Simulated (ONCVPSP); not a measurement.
## What one change does to a pseudopotential (Pu (Z = 94), ONCV)

Pu (Z = 94), optimised norm-conserving Vanderbilt (ONCV), made with ONCVPSP 4.0.1 (Wu-Cohen, fully relativistic). Core [Xe] 4f14 5d10, reference 5f6 6s2 6p6 7s1.5 7p0.5. Waves: 6s+7s: rc 2.75 bohr, ncon 3, nbas 7, qcut 3.5 1/bohr, 2 projectors; 6p+7p: rc 3.35 bohr, ncon 4, nbas 7, qcut 3.6 1/bohr, 2 projectors; d scattering state at 0.27 Ha: rc 3.25 bohr, ncon 4, nbas 8, qcut 3.5 1/bohr, 2 projectors, debl 4 Ha; 5f: rc 1.75 bohr, ncon 4, nbas 8, qcut 9.9 1/bohr, 3 projectors, debl 3.6 Ha. Local part: polynomial inside 1.60 bohr (lpopt 5, dvloc0 0 Ha). Core correction: none.

Open shells are filled in proportion to 2j + 1.

In the d channel the program set the typed energies aside and used 0.050, 4.050 Ha (j = l + 1/2; the other j can differ).

Change: d: qcut 2.6.

Cutoffs: the cutoffs (Ha) at which the residual kinetic energy of the hardest occupied pseudo-wave falls to 1 and 0.1 mHa per electron; they do not see the model core or the augmentation charge, which bear on the density cutoff. Errors are all-electron minus pseudo energies relative to the spin-unpolarised reference configuration.

Problem. Predict the effect on cutoff, ghosts and configuration errors.

Solution. The potential gets neither clearly harder nor softer (38 Ha and 43 Ha → 38 Ha and 43 Ha); the errors of the 4 common tests hardly move; the range in which the d5/2 phases agree narrows (upper end at the end of the scan → 0.3); neither file shows a bound ghost.

```csv
quantity,base,changed
"cutoff, loose",38 Ha,38 Ha
"cutoff, tight",43 Ha,43 Ha
bound ghosts,none,none
GHOST(+) flags under 300 eV,"p1/2 at 6.1 eV, s at 8.3 eV, p3/2 at 57.2 eV, d3/2 at 216.4 eV","p1/2 at 6.1 eV, s at 8.3 eV, p3/2 at 57.2 eV, d5/2 at 84.6 eV, d3/2 at 89.3 eV, d5/2 at 121.9 eV"
"error for 5f6 6s2 6p6 7s2 7p0, meV [ΔE -1.49 eV]",-1.6,-1.6
"error for 5f6 6s2 6p6 7s1 7p0, meV [ΔE 4.87 eV]",+1.8,+1.8
"error for 5f6 6s2 6p6 7s0 7p0, meV [ΔE 16.49 eV]",+3.6,+3.6
"error for 5f6 6s2 6p6 7s1.5 7p0, meV [ΔE 1.07 eV]",+0.9,+0.9
s: phases at 2.80 bohr within 0.05 rad from the reference energy up to (Ha; the scan ends near 5),0.2,0.2
p3/2: phases at 3.41 bohr within 0.05 rad from the reference energy up to (Ha; the scan ends near 5),1.7,1.7
p1/2: phases at 3.41 bohr within 0.05 rad from the reference energy up to (Ha; the scan ends near 5),0.2,0.2
d5/2: phases at 3.31 bohr within 0.05 rad from the reference energy up to (Ha; the scan ends near 5),to the end of the scan,0.3
d3/2: phases at 3.31 bohr within 0.05 rad from the reference energy up to (Ha; the scan ends near 5),0.9,0.1
f7/2: phases at 1.77 bohr within 0.05 rad from the reference energy up to (Ha; the scan ends near 5),to the end of the scan,to the end of the scan
f5/2: phases at 1.77 bohr within 0.05 rad from the reference energy up to (Ha; the scan ends near 5),to the end of the scan,to the end of the scan
```

The phases are scanned on a grid, which can step over a narrow ghost, so a range of agreement may be shorter than given.

Run times: two timed runs behind this took 12 s of wall time each, on one thread (processor not recorded).
